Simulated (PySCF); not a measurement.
A homologous series of growing length: n-germane amino/cyano. Gas-phase values, no solvent. One relaxed conformer stands for each flexible species; it need not be the lowest. Strings in code marks are SMILES.

The T1 excitation (TDA) from two functionals at the same geometries (PBE0-D3(BJ)/def2-SVP), both in PySCF: PBE-D3(BJ)/def2-TZVP and TPSSh-D3(BJ)/def2-TZVP. Excitations are Tamm–Dancoff values on a coarser integration grid. The basis has no diffuse functions, so Rydberg states are missing or too high.

```
species                                             PBE-D3(BJ)/def2-TZVP (eV)  TPSSh-D3(BJ)/def2-TZVP (eV)
--------------------------------------------------  -------------------------  ---------------------------
n = 1 (`N#[C][GeH2][NH2]`)                                               4.84                         5.37
n = 2 (`N#[C][GeH2][GeH2][NH2]`)                                         4.78                         5.25
n = 3 (`[GeH2]([GeH2][GeH2][NH2])[C]#N`)                                 4.48                         5.03
n = 4 (`N#[C][GeH2][GeH2][GeH2][GeH2][NH2]`)                             4.26                         4.85
n = 5 (`N#[C][GeH2][GeH2][GeH2][GeH2][GeH2][NH2]`)                       4.10                         4.69
```

Over these rows, drawn at random from the members with no instability flagged (it was tested for open shells, ions and some series alone), PBE minus TPSSh-D3(BJ): mean -0.55 eV, from -0.59 eV to -0.48 eV.
